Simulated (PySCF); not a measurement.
PySCF input for Ga2(mu-H)2(H)4 (Ga2H6), SMILES [GaH3].[GaH3] (of the two monomers; the molecule is their bridged dimer), neutral, multiplicity 1, ωB97X/def2-TZVPD. Geometry: B3LYP-D3(BJ)/def2-TZVP. The isomer is the one that the SMILES or the coordinates give; other isomers of the formula were not compared.

```python
import numpy as np
from pyscf import gto, scf, dft, lo
from pyscf.data import radii
from pyscf.prop.polarizability import rks as pol

mol = gto.M(
    atom='''
    Ga    0.00000000    0.00000000    1.30735973
    Ga   -0.00000000   -0.00000000   -1.30735973
    H     1.17701385    0.00000001    0.00000000
    H    -0.00000000    1.41187401    1.95820425
    H    -0.00000000   -1.41187402    1.95820424
    H    -1.17701385   -0.00000001   -0.00000000
    H     0.00000000    1.41187402   -1.95820424
    H     0.00000000   -1.41187401   -1.95820425
    ''',
    basis='def2-TZVPD',
    charge=0,
    spin=0,
    symmetry=True,
    max_memory=1600,
    verbose=4,
)
mf = dft.RKS(mol, xc='wb97x').density_fit(auxbasis='def2-universal-jkfit')
mf.grids.level = 3
mf.conv_tol = 1e-10
mf.max_cycle = 100
mf.kernel()
mf.analyze()

# [left out here: the lines that compute and print the populations, bond orders and multipoles]
```

Log of the run:

```
PySCF version 2.14.0

[INPUT] verbose = 4
[INPUT] num. atoms = 8
[INPUT] num. electrons = 68
[INPUT] charge = 0
[INPUT] spin (= nelec alpha-beta = 2S) = 0
[INPUT] symmetry True subgroup None
[INPUT] Mole.unit = angstrom
[INPUT] Symbol           X                Y                Z      unit          X                Y                Z       unit  Magmom
[INPUT]  1 Ga     0.000000000000   0.000000000000   1.307359730000 AA    0.000000000000   0.000000000000   2.470551835985 Bohr   0.0
[INPUT]  2 Ga     0.000000000000   0.000000000000  -1.307359730000 AA    0.000000000000   0.000000000000  -2.470551835985 Bohr   0.0
[INPUT]  3 H      1.177013850000   0.000000010000   0.000000000000 AA    2.224233821320   0.000000018897   0.000000000000 Bohr   0.0
[INPUT]  4 H      0.000000000000   1.411874010000   1.958204250000 AA    0.000000000000   2.668055201291   3.700469728459 Bohr   0.0
[INPUT]  5 H      0.000000000000  -1.411874020000   1.958204240000 AA    0.000000000000  -2.668055220189   3.700469709562 Bohr   0.0
[INPUT]  6 H     -1.177013850000  -0.000000010000   0.000000000000 AA   -2.224233821320  -0.000000018897   0.000000000000 Bohr   0.0
[INPUT]  7 H      0.000000000000   1.411874020000  -1.958204240000 AA    0.000000000000   2.668055220189  -3.700469709562 Bohr   0.0
[INPUT]  8 H      0.000000000000  -1.411874010000  -1.958204250000 AA    0.000000000000  -2.668055201291  -3.700469728459 Bohr   0.0

nuclear repulsion = 295.108544614885
point group symmetry = D2h
symmetry origin: [0. 0. 0.]
symmetry axis x: [ 1.00000000e+00 -4.52451420e-09 -4.17063511e-19]
symmetry axis y: [4.52451420e-09 1.00000000e+00 9.64102601e-11]
symmetry axis z: [-1.91460800e-20 -9.64102601e-11  1.00000000e+00]
num. orbitals of irrep Ag = 36
num. orbitals of irrep B1g = 10
num. orbitals of irrep B2g = 16
num. orbitals of irrep B3g = 19
num. orbitals of irrep Au = 8
num. orbitals of irrep B1u = 33
num. orbitals of irrep B2u = 21
num. orbitals of irrep B3u = 19
number of shells = 66
number of NR pGTOs = 278
number of NR cGTOs = 162
basis = def2-TZVPD
ecp = {}


[settings echo left out]
init E= -3852.19244138021
HOMO (B3g) = -0.331230278176224  LUMO (B2g) = -0.00519421681978072  gap/eV = 8.87189
cycle= 1 E= -3853.30254489853  delta_E= -1.11  |g|= 0.942  |ddm|= 2.51
HOMO (B3g) = -0.424193981247035  LUMO (B2g) = -0.00344445514428537  gap/eV = 11.44918
cycle= 2 E= -3853.2955446236  delta_E= 0.007  |g|= 1.09  |ddm|=  1.3
HOMO (B3g) = -0.410599782423103  LUMO (B2g) = 0.0165997860589839  gap/eV = 11.62469
cycle= 3 E= -3853.37890479861  delta_E= -0.0834  |g|= 0.0238  |ddm|= 0.733
HOMO (B3g) = -0.407812205723512  LUMO (B2g) = 0.0237888053977162  gap/eV = 11.74446
cycle= 4 E= -3853.37927171722  delta_E= -0.000367  |g|= 0.0103  |ddm|= 0.0931
HOMO (B3g) = -0.40831457669526  LUMO (B2g) = 0.0229658105837176  gap/eV = 11.73574
cycle= 5 E= -3853.3792998664  delta_E= -2.81e-05  |g|= 0.00111  |ddm|= 0.0224
HOMO (B3g) = -0.408271191926423  LUMO (B2g) = 0.0230336311967045  gap/eV = 11.73640
cycle= 6 E= -3853.37930044206  delta_E= -5.76e-07  |g|= 0.000335  |ddm|= 0.00571
HOMO (B3g) = -0.408250551891577  LUMO (B2g) = 0.023053588846921  gap/eV = 11.73638
cycle= 7 E= -3853.37930047544  delta_E= -3.34e-08  |g|= 3.78e-05  |ddm|= 0.00107
HOMO (B3g) = -0.408250816061528  LUMO (B2g) = 0.0230554792119113  gap/eV = 11.73644
cycle= 8 E= -3853.37930047645  delta_E= -1.01e-09  |g|= 4.81e-06  |ddm|= 0.000134
HOMO (B3g) = -0.408250493391791  LUMO (B2g) = 0.0230554172880462  gap/eV = 11.73643
cycle= 9 E= -3853.37930047648  delta_E= -3.55e-11  |g|= 6.36e-07  |ddm|= 2.46e-05
HOMO (B3g) = -0.408250568995867  LUMO (B2g) = 0.0230553762413566  gap/eV = 11.73643
Extra cycle  E= -3853.37930047648  delta_E= 4.55e-12  |g|= 2.72e-07  |ddm|= 2.76e-06
converged SCF energy = -3853.37930047648
**** SCF Summaries ****
Total Energy =                       -3853.379300476478875
Nuclear Repulsion Energy =             295.108544614884977
One-electron Energy =                -5959.742163467237333
Two-electron Energy =                 1811.254318375873709
Two-electron Coulomb Energy =         1963.653851864182116
DFT Exchange-Correlation Energy =     -152.399533488308322
HOMO-LUMO gap [eV] =                    11.736432568571074
Wave-function symmetry = Ag
occupancy for each irrep:     Ag  B1g  B2g  B3g   Au  B1u  B2u  B3u
                               9    1    3    4    1    8    4    4
**** MO energy ****
MO #1 (B1u #1), energy= -372.384383555402 occ= 2
MO #2 (Ag #1), energy= -372.384379290085 occ= 2
MO #3 (B1u #2), energy= -45.954237867404 occ= 2
MO #4 (Ag #2), energy= -45.9542169455543 occ= 2
MO #5 (B2g #1), energy= -40.7080966095773 occ= 2
MO #6 (B3u #1), energy= -40.708095933004 occ= 2
MO #7 (B1u #3), energy= -40.7064077037202 occ= 2
MO #8 (Ag #3), energy= -40.7063808011119 occ= 2
MO #9 (B3g #1), energy= -40.7047575354764 occ= 2
MO #10 (B2u #1), energy= -40.7047573469232 occ= 2
MO #11 (Ag #4), energy= -5.60599924606 occ= 2
MO #12 (B1u #4), energy= -5.60599394920281 occ= 2
[...]
MO #155 (Ag #35), energy= 3.75890902966099 occ= 0
MO #156 (B3g #19), energy= 3.79838947556339 occ= 0
MO #157 (B2u #21), energy= 3.836659421355 occ= 0
MO #158 (B2g #16), energy= 3.8470400309182 occ= 0
MO #159 (B3u #19), energy= 3.87003830327448 occ= 0
MO #160 (B1u #32), energy= 4.34160449682764 occ= 0
MO #161 (Ag #36), energy= 5.01990524346139 occ= 0
MO #162 (B1u #33), energy= 5.29278453857534 occ= 0
 ** Mulliken pop on meta-lowdin orthogonal AOs  **
 ** Mulliken pop  **
pop of  0 Ga 1s           1.99997
pop of  0 Ga 2s           1.99966
pop of  0 Ga 3s           1.99812
pop of  0 Ga 4s           1.00563
pop of  0 Ga 5s           0.00467
pop of  0 Ga 6s           0.00073
pop of  0 Ga 7s           0.00036
pop of  0 Ga 2px          1.99996
pop of  0 Ga 2py          1.99996
pop of  0 Ga 2pz          1.99996
pop of  0 Ga 3px          1.99982
pop of  0 Ga 3py          1.99989
pop of  0 Ga 3pz          1.99983
pop of  0 Ga 4px          0.36448
pop of  0 Ga 4py          0.85274
pop of  0 Ga 4pz          0.54379
pop of  0 Ga 5px          0.00658
pop of  0 Ga 5py          0.01005
pop of  0 Ga 5pz          0.01027
pop of  0 Ga 6px          0.00020
pop of  0 Ga 6py          0.00026
pop of  0 Ga 6pz          0.00034
pop of  0 Ga 3dxy         1.99902
pop of  0 Ga 3dyz         1.99753
pop of  0 Ga 3dz^2        1.99854
pop of  0 Ga 3dxz         1.99848
pop of  0 Ga 3dx2-y2      1.99692
pop of  0 Ga 4dxy         0.00040
pop of  0 Ga 4dyz         0.00145
pop of  0 Ga 4dz^2        0.00223
pop of  0 Ga 4dxz         0.00341
pop of  0 Ga 4dx2-y2      0.00180
pop of  0 Ga 5dxy         0.00032
pop of  0 Ga 5dyz         0.00025
pop of  0 Ga 5dz^2        0.00255
pop of  0 Ga 5dxz         0.00096
pop of  0 Ga 5dx2-y2      0.00043
pop of  0 Ga 6dxy         0.00002
pop of  0 Ga 6dyz         0.00067
pop of  0 Ga 6dz^2        0.00013
pop of  0 Ga 6dxz         0.00019
pop of  0 Ga 6dx2-y2      0.00024
pop of  0 Ga 7dxy         0.00005
pop of  0 Ga 7dyz         0.00063
pop of  0 Ga 7dz^2        0.00013
pop of  0 Ga 7dxz         0.00009
pop of  0 Ga 7dx2-y2      0.00009
pop of  0 Ga 4f-3         0.00012
pop of  0 Ga 4f-2         0.00000
pop of  0 Ga 4f-1         0.00010
pop of  0 Ga 4f+0         0.00104
pop of  0 Ga 4f+1         0.00026
pop of  0 Ga 4f+2         0.00114
pop of  0 Ga 4f+3         0.00004
pop of  1 Ga 1s           1.99997
pop of  1 Ga 2s           1.99966
pop of  1 Ga 3s           1.99812
pop of  1 Ga 4s           1.00563
pop of  1 Ga 5s           0.00467
pop of  1 Ga 6s           0.00073
pop of  1 Ga 7s           0.00036
pop of  1 Ga 2px          1.99996
pop of  1 Ga 2py          1.99996
pop of  1 Ga 2pz          1.99996
pop of  1 Ga 3px          1.99982
pop of  1 Ga 3py          1.99989
pop of  1 Ga 3pz          1.99983
pop of  1 Ga 4px          0.36448
pop of  1 Ga 4py          0.85274
pop of  1 Ga 4pz          0.54379
pop of  1 Ga 5px          0.00658
pop of  1 Ga 5py          0.01005
pop of  1 Ga 5pz          0.01027
pop of  1 Ga 6px          0.00020
pop of  1 Ga 6py          0.00026
pop of  1 Ga 6pz          0.00034
pop of  1 Ga 3dxy         1.99902
pop of  1 Ga 3dyz         1.99753
pop of  1 Ga 3dz^2        1.99854
pop of  1 Ga 3dxz         1.99848
pop of  1 Ga 3dx2-y2      1.99692
pop of  1 Ga 4dxy         0.00040
pop of  1 Ga 4dyz         0.00145
pop of  1 Ga 4dz^2        0.00223
pop of  1 Ga 4dxz         0.00341
pop of  1 Ga 4dx2-y2      0.00180
pop of  1 Ga 5dxy         0.00032
pop of  1 Ga 5dyz         0.00025
pop of  1 Ga 5dz^2        0.00255
pop of  1 Ga 5dxz         0.00096
pop of  1 Ga 5dx2-y2      0.00043
pop of  1 Ga 6dxy         0.00002
pop of  1 Ga 6dyz         0.00067
pop of  1 Ga 6dz^2        0.00013
pop of  1 Ga 6dxz         0.00019
pop of  1 Ga 6dx2-y2      0.00024
pop of  1 Ga 7dxy         0.00005
pop of  1 Ga 7dyz         0.00063
pop of  1 Ga 7dz^2        0.00013
pop of  1 Ga 7dxz         0.00009
pop of  1 Ga 7dx2-y2      0.00009
pop of  1 Ga 4f-3         0.00012
pop of  1 Ga 4f-2         0.00000
pop of  1 Ga 4f-1         0.00010
pop of  1 Ga 4f+0         0.00104
pop of  1 Ga 4f+1         0.00026
pop of  1 Ga 4f+2         0.00114
pop of  1 Ga 4f+3         0.00004
pop of  2 H 1s            1.06320
pop of  2 H 2s            0.00202
pop of  2 H 3s            0.00169
pop of  2 H 2px           0.00356
pop of  2 H 2py           0.00013
pop of  2 H 2pz           0.00013
pop of  2 H 3px           0.00009
pop of  2 H 3py           0.00053
pop of  2 H 3pz           0.00014
pop of  3 H 1s            1.05430
pop of  3 H 2s            0.00150
pop of  3 H 3s            0.00025
pop of  3 H 2px           0.00015
pop of  3 H 2py           0.00216
pop of  3 H 2pz           0.00092
pop of  3 H 3px           0.00028
pop of  3 H 3py           0.00053
pop of  3 H 3pz           0.00092
pop of  4 H 1s            1.05430
pop of  4 H 2s            0.00150
pop of  4 H 3s            0.00025
pop of  4 H 2px           0.00015
pop of  4 H 2py           0.00216
pop of  4 H 2pz           0.00092
pop of  4 H 3px           0.00028
pop of  4 H 3py           0.00053
pop of  4 H 3pz           0.00092
pop of  5 H 1s            1.06320
pop of  5 H 2s            0.00202
pop of  5 H 3s            0.00169
pop of  5 H 2px           0.00356
pop of  5 H 2py           0.00013
pop of  5 H 2pz           0.00013
pop of  5 H 3px           0.00009
pop of  5 H 3py           0.00053
pop of  5 H 3pz           0.00014
pop of  6 H 1s            1.05430
pop of  6 H 2s            0.00150
pop of  6 H 3s            0.00025
pop of  6 H 2px           0.00015
pop of  6 H 2py           0.00216
pop of  6 H 2pz           0.00092
pop of  6 H 3px           0.00028
pop of  6 H 3py           0.00053
pop of  6 H 3pz           0.00092
pop of  7 H 1s            1.05430
pop of  7 H 2s            0.00150
pop of  7 H 3s            0.00025
pop of  7 H 2px           0.00015
pop of  7 H 2py           0.00216
pop of  7 H 2pz           0.00092
pop of  7 H 3px           0.00028
pop of  7 H 3py           0.00053
pop of  7 H 3pz           0.00092
 [note: PySCF takes these on meta-Lowdin orbitals]
 ** Mulliken atomic charges  **
charge of    0Ga =      0.19349
charge of    1Ga =      0.19349
charge of    2H =     -0.07149
charge of    3H =     -0.06100
charge of    4H =     -0.06100
charge of    5H =     -0.07149
charge of    6H =     -0.06100
charge of    7H =     -0.06100
Dipole moment(X, Y, Z, Debye): -0.00000,  0.00000,  0.00000
Mulliken charges [ 0.5657  0.5657 -0.1802 -0.1927 -0.1927 -0.1802 -0.1927 -0.1927] spin [0. 0. 0. 0. 0. 0. 0. 0.]
lowdin charges [ 0.3631  0.3631 -0.1208 -0.1212 -0.1212 -0.1208 -0.1212 -0.1212] spin [0. 0. 0. 0. 0. 0. 0. 0.]
meta_lowdin charges [ 0.1935  0.1935 -0.0715 -0.061  -0.061  -0.0715 -0.061  -0.061 ] spin [0. 0. 0. 0. 0. 0. 0. 0.]
IAO charges [ 0.391  0.391 -0.141 -0.125 -0.125 -0.141 -0.125 -0.125] spin [0. 0. 0. 0. 0. 0. 0. 0.]
bond order Ga1-Ga2: Mayer 0.449, Wiberg (Lowdin) 0.728
bond order Ga1-H3: Mayer 0.476, Wiberg (Lowdin) 0.543
bond order Ga2-H3: Mayer 0.476, Wiberg (Lowdin) 0.543
bond order Ga1-H4: Mayer 0.925, Wiberg (Lowdin) 0.882
bond order Ga2-H4: Mayer 0.013, Wiberg (Lowdin) 0.103
bond order Ga1-H5: Mayer 0.925, Wiberg (Lowdin) 0.882
bond order Ga2-H5: Mayer 0.013, Wiberg (Lowdin) 0.103
bond order H4-H5: Mayer 0.032, Wiberg (Lowdin) 0.114
bond order Ga1-H6: Mayer 0.476, Wiberg (Lowdin) 0.543
bond order Ga2-H6: Mayer 0.476, Wiberg (Lowdin) 0.543
bond order H3-H6: Mayer -0.002, Wiberg (Lowdin) 0.125
bond order Ga1-H7: Mayer 0.013, Wiberg (Lowdin) 0.103
bond order Ga2-H7: Mayer 0.925, Wiberg (Lowdin) 0.882
bond order Ga1-H8: Mayer 0.013, Wiberg (Lowdin) 0.103
bond order Ga2-H8: Mayer 0.925, Wiberg (Lowdin) 0.882
bond order H7-H8: Mayer 0.032, Wiberg (Lowdin) 0.114
dipole / D [-0.  0. -0.] traceless quadrupole (Buckingham) / D A [[ 4.2067 -0.      0.    ]
 [-0.     -4.1572 -0.    ]
 [ 0.     -0.     -0.0495]]
ESP charges [ 0.3905  0.3905 -0.1007 -0.1449 -0.1449 -0.1007 -0.1449 -0.1449]
Isotropic polarizability 65.901529234
Polarizability anisotropy 23.4491165397
```

Self-consistency was reached.
